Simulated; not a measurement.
Species: the cadmium ion Cd11+. Configuration: [Kr] 4d1 (the NIST ground configuration).

Method: scalar-relativistic Kohn-Sham, PBEsol, spin-polarised, spherical densities, finite nucleus; open shells are filled with parallel spins first (spin-orbit coupling, left out, can overturn this in heavy ions); Fermi nuclear charge, rms radius 4.6087 fm; computed with a radial shooting solver on a logarithmic mesh with Libxc functionals.

Energy parts (eV):
part                       energy
total                 -151129.456
kinetic                157302.997
electron-nucleus      -356882.796
Hartree                 52358.246
exchange-correlation    -3907.904

Orbitals (lengths in bohr, moments of r in powers of bohr):
| orbital | occ. | eigenvalue (eV) | <r^4> | <r^2> |
|---|---|---|---|---|
| 1s up | 1 | -26742.20 | 4.071e-06 | 0.001251 |
| 1s down | 1 | -26742.20 | 4.071e-06 | 0.001251 |
| 2s up | 1 | -4170.554 | 0.0007173 | 0.02044 |
| 2s down | 1 | -4170.193 | 0.0007173 | 0.02044 |
| 2p up | 3 | -3767.105 | 0.0005145 | 0.01611 |
| 2p down | 3 | -3766.827 | 0.0005144 | 0.01611 |
| 3s up | 1 | -960.8224 | 0.03256 | 0.1461 |
| 3s down | 1 | -960.6189 | 0.03253 | 0.1460 |
| 3p up | 3 | -828.4962 | 0.03449 | 0.1469 |
| 3p down | 3 | -828.2666 | 0.03444 | 0.1468 |
| 3d up | 5 | -622.1641 | 0.03178 | 0.1312 |
| 3d down | 5 | -621.8283 | 0.03171 | 0.1311 |
| 4s up | 1 | -314.2870 | 0.8264 | 0.7612 |
| 4s down | 1 | -312.8395 | 0.8256 | 0.7606 |
| 4p up | 3 | -271.7548 | 1.047 | 0.8496 |
| 4p down | 3 | -270.2820 | 1.048 | 0.8494 |
| 4d up | 1 | -207.1116 | 1.605 | 1.030 |
| 4d down | 0 | -205.6427 | 1.613 | 1.031 |

The highest occupied level is 4d up at -207.11 eV. The spin density at the nucleus is -1.5931 e/bohr^3 (1s -0.0575, 2s -0.7170, 3s 0.0319, 4s -0.8506). Spin moment in Bohr magnetons: 1.

Cost: the calculation behind this took 0.19 s on one thread (processor not recorded).
